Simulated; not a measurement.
```yaml
crystal:
  periodic: [false, false, false]
  atoms:
    - {symbol: O, position_ang: [-0.122241, -2.088505, -1.458567]}
    - {symbol: Si, position_ang: [0.812493, -1.003074, -0.678197]}
    - {symbol: Cl, position_ang: [1.828300, -1.890377, 0.875077]}
    - {symbol: C, position_ang: [-0.148586, 0.359587, 0.057836]}
    - {symbol: C, position_ang: [-1.266969, 0.974591, 0.290965]}
    - {symbol: C, position_ang: [-0.091953, 1.612925, 0.920087]}
    - {symbol: H, position_ang: [-0.803891, -2.541990, -0.959906]}
    - {symbol: H, position_ang: [1.799151, -0.521579, -1.660501]}
    - {symbol: H, position_ang: [-2.334581, 1.008149, 0.149273]}
    - {symbol: H, position_ang: [0.320424, 2.525985, 0.493174]}
    - {symbol: H, position_ang: [0.073252, 1.507288, 1.991458]}
basis:
  gaussian: {orbitals: def2-mTZVPP, final_grid: {core_spheres: 5, valence_spheres: 4, degree: 11}}
total_charge: -2
hamiltonian: {xc: {name: HF}, pseudopotentials: {relativity: none}}
correlation: {method: rpa}
```

```sh
$ dft run in.yaml --threads 4 --pin off --events-out ev --progress --plain --max-ram 10444MiB
```

Shortened log:

```
Functional definition: HF
  name "HF"
  cite "Fock, Z. Phys. 61, 126 (1930) doi:10.1007/BF01340294"
  parent pbe
  exchange = exact_x
  correlation = 0
1474 factors; integrals over basis functions are off by at most 9.7e-4 eV
mean field evaluation 1: about -25561.8612 eV, gradient 3.7e1 eV
mean field evaluation 2: about -25561.8640 eV, gradient 3.7e1 eV
mean field evaluation 4: about -25566.0333 eV, gradient 6.4e0 eV
mean field evaluation 8: about -25566.1819 eV, gradient 3.0e-1 eV
mean field evaluation 32: about -25566.1831 eV, gradient 2.5e-1 eV
mean field -25566.18372380 eV, -939.5399224677 hartree, gradient 2.6e-6 eV, S^2 0.000000; 5 other end points of the search recorded, 0 dependent functions left out; unrestricted orbitals would lower it
14 core orbitals not correlated: weight in the atoms' cores, before any rotation towards them, 1.000 or more for the frozen orbitals, at most 0.000 for the correlated occupied ones
reference -25566.18372380 eV, -939.5399224677 hartree; 18, 18 occupied and 128, 128 virtual orbitals, 1474 factors
Total energy: -25594.58454466 eV, -940.5836333838 hartree
```

Problem. What is wrong with this run?

Solution. The charge is far from anything that the molecule holds. The calculation finished and met its thresholds. The result belongs to that input, not to the molecule as meant.
